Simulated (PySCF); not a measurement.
Lowest singlet excitation (eV) of eight compounds of closed-shell metals: TDDFT-PBE beside TDDFT-PBE0, computed with PySCF for isolated molecules in the bases named; differences from unrounded values. The eight are the first of their class met in an unordered collection, after screening for sound electronic states; none was chosen by its value. Each molecule has one DFT geometry for both levels.

```csv
molecule,basis,TDDFT-PBE0,TDDFT-PBE,difference
"Al(Cl)2(Me)(NH3) (CH6AlCl2N), SMILES N.[CH3][Al]([Cl])[Cl] (of its parts, which are bonded in the computed structure), neutral, multiplicity 1",def2-SVPD,6.39,?,?
"Ga(OH)(OMe)(NH2) (CH₆GaNO₂), SMILES [OH][Ga]([O]C)[NH2]",def2-SVPD,5.45,4.56,-0.89
"Zn(SH)(SMe) (CH4S2Zn), SMILES [S](C)[Zn][SH]",def2-SVPD,4.57,?,?
"Al(Cl)2(Et) (C2H5AlCl2), SMILES C[CH2][Al]([Cl])[Cl]",def2-SVPD,6.09,?,?
"CH4FGaO, SMILES [F][GaH][O]C",def2-SVPD,6.04,5.30,-0.74
"Ga(Me)2(NH2) (C2H8GaN), SMILES [CH3][Ga]([CH3])[NH2]",def2-SVPD,5.80,5.09,-0.70
"Al(H)2(OH)(OMe2) (C2H9AlO2), SMILES COC.[AlH2][OH] (of its parts, which are bonded in the computed structure), neutral, multiplicity 1",def2-SVPD,6.37,5.47,-0.90
"Al(Cl)3(HOMe) (CH4AlCl3O), SMILES OC.[Cl][Al]([Cl])[Cl] (of its parts, which are bonded in the computed structure), neutral, multiplicity 1",def2-SVPD,6.85,5.68,-1.16
```

### Question
Complete the blanks. (An estimate is asked for; the answer gives what the named calculation found.)

### Answer

- Al(Cl)2(Me)(NH3) (CH6AlCl2N), SMILES N.[CH3][Al]([Cl])[Cl] (of its parts, which are bonded in the computed structure), neutral, multiplicity 1, TDDFT-PBE: 5.38
- Al(Cl)2(Me)(NH3) (CH6AlCl2N), SMILES N.[CH3][Al]([Cl])[Cl] (of its parts, which are bonded in the computed structure), neutral, multiplicity 1, difference: -1.00
- Al(Cl)2(Et) (C2H5AlCl2), SMILES C[CH2][Al]([Cl])[Cl], TDDFT-PBE: 5.54
- Al(Cl)2(Et) (C2H5AlCl2), SMILES C[CH2][Al]([Cl])[Cl], difference: -0.55
- Zn(SH)(SMe) (CH4S2Zn), SMILES [S](C)[Zn][SH], TDDFT-PBE: 4.04
- Zn(SH)(SMe) (CH4S2Zn), SMILES [S](C)[Zn][SH], difference: -0.53

TDDFT-PBE lies below TDDFT-PBE0 in 8 and above it in 0 of the eight; the mean signed difference is -0.81 and the largest -1.16 eV.
